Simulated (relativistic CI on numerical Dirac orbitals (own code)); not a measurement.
Calculated at this level of theory: Dirac-Coulomb-Breit CI, separate exchange-only KLI orbitals for each configuration, model QED, unscaled Slater integrals (own radial code, finite nucleus).

Configuration list (outside the closed core 1s2): 2s²2p⁵, 2s2p⁶, 2s²2p⁴3s, 2p⁶3s, 2s²2p⁴3p, 2p⁶3p, 2s²2p⁴3d, 2p⁶3d, 2s2p⁵3s, 2s2p⁵3p, 2s2p⁵3d, 2s²2p⁴4s, 2s²2p⁴4p, 2s²2p⁴4d, 2s²2p⁴4f, 2s²2p³3s², 2s²2p³3s3p, 2s²2p⁴5s, 2s²2p³3s3d, 2s²2p⁴5p, 2s²2p³3p², 2s²2p⁴5d, 2s²2p⁴5f, 2s²2p⁴5g, 2s2p⁵4s, 2s²2p³3p3d, 2s2p⁵4p, 2s2p⁵4d, 2s2p⁵4f, 2s2p⁴3s², 2s²2p³3d², 2s2p⁴3s3p, 2s2p⁴3s3d, 2s2p⁴3p², 2s2p⁵5s, 2s2p⁴3p3d. Levels of other configurations are missing.

At this charge energies of transitions that change n are usually good to better than 1 %, and those within a shell (Δn = 0) to a few per cent.

Outline of the computed level scheme of Ra LXXX. Lowest level of each configuration: 2s²2p⁵ ²P°3/2 at 0.0 eV; 2s2p⁶ ²S1/2 at 3786.3 eV; 2s²2p⁴3s ⁴P5/2 at 11973.3 eV; 2s²2p⁴3p ⁴P°3/2 at 12156.0 eV; 2s²2p⁴3d ⁴D3/2 at 13233.2 eV; 2s2p⁵3s ⁴P°5/2 at 15687.5 eV; 2s2p⁵3p ²D5/2 at 15876.3 eV.

Some strong electric-dipole decays among the lowest 45 levels: 2s²2p⁴3d ²P3/2 → 2s²2p⁵ ²P°3/2 (4.1e+15 s⁻¹); 2s²2p⁴3d ²D5/2 → 2s²2p⁵ ²P°3/2 (3.5e+15 s⁻¹); 2s²2p⁴3d ²D5/2 → 2s²2p⁵ ²P°3/2 (2.1e+15 s⁻¹); 2s²2p⁴3d ²P1/2 → 2s²2p⁵ ²P°3/2 (1.6e+15 s⁻¹); 2s2p⁵3p ²P1/2 → 2s²2p⁵ ²P°3/2 (1.1e+15 s⁻¹); 2s2p⁵3p ²D5/2 → 2s²2p⁵ ²P°3/2 (1.1e+15 s⁻¹); 2s²2p⁴3d ⁴P1/2 → 2s²2p⁵ ²P°3/2 (8.3e+14 s⁻¹); 2s2p⁵3p ²D3/2 → 2s²2p⁵ ²P°3/2 (6.7e+14 s⁻¹).

LS names give the leading component of a level, which can be under half, so a name can repeat, a term be missing and a line seem to break the LS rules.

The calculation behind this took 2.3 s (wall time) on one thread (processor not recorded).
